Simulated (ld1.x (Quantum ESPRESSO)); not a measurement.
americium (Am), TM: configuration errors across variants

| Property | Result |
| --- | --- |
| Element | Am (Z = 95) |
| Generator | ld1.x (Quantum ESPRESSO) 7.5 |
| Type | norm-conserving Troullier–Martins (Kleinman–Bylander form) |
| Functional | LDA (PZ) |
| Relativity | scalar-relativistic |
| Frozen core | [Xe] 4f14 5d10 |
| Valence charge | 17 |
| Reference configuration | 5f7 6s2 6p6 6d0.5 7s1.5 7p0 |
| Partial waves | 6p (bound): rc 1.80 bohr; 6d (bound): rc 4.20 bohr; 5f (bound): rc 0.95 bohr; 6s (bound): rc 1.45 bohr |
| Local potential | the s channel |
| Core correction | none |

Occupied shells without a wave of their own: 7s. They enter only through the test configuration that unscreens the potential.

All-electron excitation energies from the reference (eV): (1) 5f7 6s2 6p6 6d0 7s2 7p0 -1.367; (2) 5f7 6s2 6p6 6d0 7s1 7p0 5.279; (3) 5f7 6s2 6p6 6d0 7s0 7p0 17.418; (4) 5f7 6s2 6p5 6d0 7s2 7p0 26.317; (5) 5f8 6s2 6p6 6d0 7s0 7p0 6.929; (6) 5f7 6s2 6p6 6d1 7s0 7p0 7.688; (7) 5f7 6s2 6p6 6d0.5 7s1.5 7p0 spin -6.042; (8) 5f7 6s2 6p6 6d0 7s2 7p0 spin -7.059.

Spin tests fill each open shell by Hund’s rule, majority spin first.

For the base: The 7s level has no wave, so the channel is fitted at the deeper level alone: the likely source of the large errors.

Tests that are not counted but printed errors over 1 eV. “base”: 5f7 6s2 6p6 6d0 7s1 7p1 (solver errors, printed error -2188 eV). “wave 6s (bound): rc 1.45 bohr becomes 6s (bound): rc 1.14 bohr”: 5f7 6s2 6p6 6d0 7s1 7p1 (solver errors, printed error -15.7 eV). “wave 6s (bound): rc 1.45 bohr becomes 6s (bound): rc 1.30 bohr”: 5f7 6s2 6p6 6d0 7s1 7p1 (pseudo-atom not self-consistent, printed error -2200 eV). “wave 6s (bound): rc 1.45 bohr becomes 6s (bound): rc 1.44 bohr”: 5f7 6s2 6p6 6d0 7s1 7p1 (solver errors, printed error -2188 eV). “wave 6s (bound): rc 1.45 bohr becomes 6s (bound): rc 2.02 bohr”: 5f7 6s2 6p6 6d0 7s2 7p0 (spin-polarised) (solver errors, printed error -14.0 eV); 5f7 6s2 6p6 6d0.5 7s1.5 7p0 (spin-polarised) (solver errors, printed error +3.8 eV); 2 more.

3 further variants failed, have other tests or too few solved ones, and are left out.

The file “wave 6s (bound): rc 1.45 bohr becomes 6s (bound): rc 2.02 bohr” misses its own reference levels by 0.6 eV.

Errors AE − PS in meV (a dash: test not solved or not reliable):

```tsv
change	(1)	(2)	(3)	(4)	(5)	(6)	(7)	(8)	bound ghosts
base	+29	-41	-155	+4.8	-162	-110	+6274	+6248	none
wave 6s (bound): rc 1.45 bohr becomes 6s (bound): rc 1.14 bohr	+117	-160	-625	+163	-391	-444	+6302	+6322	none
wave 6s (bound): rc 1.45 bohr becomes 6s (bound): rc 1.30 bohr	+33	-46	-176	+12	-172	-124	+6271	+6247	none
wave 6s (bound): rc 1.45 bohr becomes 6s (bound): rc 1.44 bohr	+29	-41	-155	–	-162	-110	+6274	+6248	none
wave 6s (bound): rc 1.45 bohr becomes 6s (bound): rc 2.02 bohr	+331	-449	–	+496	-1018	-1261	–	–	none
```

Problem. Give the same row for: wave 6s (bound): rc 1.45 bohr becomes 6s (bound): rc 1.66 bohr.

Solution. +61, -84, -321, +59, -248, -229, +6254, +6244; bound ghosts: none. Not counted: 5f7 6s2 6p6 6d0 7s1 7p1 (pseudo-atom not self-consistent, printed error -2198 eV).

Cost: 6 timed runs behind this took 3.2 to 6.1 s of wall time each (median 4.1 s), on one thread (processor not recorded).
